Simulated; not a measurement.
Harmonic frequencies (cm⁻¹) at PBE0-D4/def2-TZVP from the program: 48, 111, 125, 277, 323, 388, 421, 434, 477, 595, 694, 701, 760, 779, 832, 854, 903, 954, 973, 980, 1575, 1582, 2153, 2154, 2203, 2203, 3586, 3586, 3680, 3681.

Each molecule was computed in one conformer, which needn't be the lowest.

Which molecule is it?
A. `C[SiH2]O[SiH2]F`
B. `N[SiH2][SiH2]N`
C. `NN([SiH3])[SiH3]`
D. `C[SiH2]O[SiH2]Cl`

B.

Wall-clock times of runs on species here: PBE0-D4/def2-TZVP vibrational analysis (4 runs), 68 s to 5.6 min each. They ran on 4 threads of various Arm Neoverse and Intel Xeon processors. Shared hosts; development build.
